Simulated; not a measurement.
Computed with an electronic-structure code on PBE0-D4/def2-TZVP structures; ΔE is electronic, products minus reactants. CBS: MP2 limit from def2 TZ/QZ plus the TZ coupled-cluster correction, frozen cores. This one scheme is used for every species. Each species was taken in one conformer, which may not be the lowest.

`COB(C)OC` + NH₃ → `COB(N)OC` + CH₄  (ligand exchange at a B–C bond)

```csv
species,MP2/def2-TZVPP energy (Eh)
`COB(C)OC`,-294.56879
NH₃,-56.45581
`COB(N)OC`,-310.64627
CH₄,-40.41206
```

Question: Work out ΔE.

Answer: ΔE = (-310.64627) + (-40.41206) − (-294.56879) − (-56.45581) = -0.03373 Eh = -88.6 kJ/mol. CCSD(T)/CBS gives -86.4 kJ/mol.

Largest T1 diagnostic among the species: 0.012.

In def2-TZVPP, CCSD(T) changes the Hartree–Fock value by +13.9 kJ/mol (the triples alone add +1.7 kJ/mol) and MP2 changes it by +12.3 kJ/mol. From PBE to PBE0 (25 % exact exchange), in def2-TZVPP and without D4, ΔE moves by −3.4 kJ/mol.

Wall-clock times of runs on species here: PBE0-D4/def2-TZVP relaxation (4 runs), 0.85 to 76 s each. They ran on 2 to 8 threads of AMD EPYC 7R13 or Arm Neoverse V1 (where recorded), plus one NVIDIA H100 GPU for one of the runs. Some shared hosts and GPUs; development build.
